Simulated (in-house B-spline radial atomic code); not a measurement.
Ionisation energies with and without relativity, with size and susceptibility from the Dirac run. Dirac energy differences include first-order Breit, QED and recoil terms. NIST's values go from ground level to ground level; the uncertainty of those that are theory runs from under 0.1 % in few-electron ions to several per cent in heavy many-electron ones. Computed with a radial B-spline atomic code at the basis-set limit: non-relativistic Hartree-Fock and Dirac-Hartree-Fock, averages of the configuration (point nuclei without relativity, finite nuclei with it).

For ions that NIST doesn't list, the configuration is carried over from the isoelectronic series.

```
ion           configuration     configuration after  ionisation non-relativistic (eV)  ionisation Dirac Breit and QED (eV)  tabulated value (eV)  radius at density 0.001 (bohr)  diamagnetic susceptibility (10⁻⁶ cm³/mol)
 Ti            [Ar] 3d2 4s2            [Ar] 3d2 4s1                             5.795                                5.836               6.82812                           4.924                                    -39.413
 Rb                [Kr] 5s1       [Ar] 3d10 4s2 4p6                             3.742                                3.799              4.177128                           4.441                                    -52.903
 Pr            [Xe] 4f3 6s2            [Xe] 4f3 6s1                             4.307                                4.499                5.4702                           5.459                                    -76.266
 Nd            [Xe] 4f4 6s2            [Xe] 4f4 6s1                             4.357                                4.562                 5.525                           5.429                                    -74.551
 Mc  [Rn] 5f14 6d10 7s2 7p3  [Rn] 5f14 6d10 7s2 7p2                             6.925                                7.476                     -                           4.924                                     -76.52
```

Timing: 20 timed runs behind this needed 0.06 to 3.2 s of wall time each (median 0.79 s), on one thread (processor not recorded).
